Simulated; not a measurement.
The numbers below are computed, except where a source is named.
Species: Kr2+. Configuration: [Ar] 3d10 4s2 4p4 (the NIST ground configuration). Level of theory: Dirac Kohn-Sham, PBEsol, spin-unpolarised, spherical densities, point nucleus; open shells are shared between the two j in proportion to 2j + 1 (a radial shooting solver on a logarithmic mesh with Libxc functionals).

Normalised radial functions P(r) = r R(r) (large component), r in bohr:

```
   r/bohr * 3d3/2, o 4p1/2 (the largest magnitude, 1.34, reaches the edge; | marks zero, & curves that meet)
 0.003535                             &
 0.004603                             &
 0.005994                             &
 0.007805                             &
  0.01016                             &
  0.01323                             *o
  0.01723                             *o
  0.02244                             *o
  0.02922                             * o
  0.03804                             |* o
  0.04954                             |*  o
  0.06451                             | * o
  0.08399                             |   *o
   0.1094                             |    o *
   0.1424                             |  o       *
   0.1854                             o               *
   0.2415                         o   |                    *
   0.3144                      o      |                        *
   0.4094                     o       |                          *
   0.5331                        o    |                        *
   0.6942                             |o                  *
   0.9039                             |        o   *
    1.177                             |      *       o
    1.533                             |  *             o
    1.996                             |*            o
    2.599                             *        o
    3.384                             *   o
    4.406                             *o
    5.737                             &
```

3d3/2: eigenvalue -107.56 eV, 0 radial nodes, <r> = 0.553 bohr, 90 % of the charge inside 0.905 bohr. 4p1/2: eigenvalue -31.529 eV, 2 radial nodes at r = 0.191, 0.660 bohr, <r> = 1.72 bohr, 90 % of the charge inside 2.56 bohr.

Run time: the calculation behind this took 0.1 s (wall time) on one thread (processor not recorded).
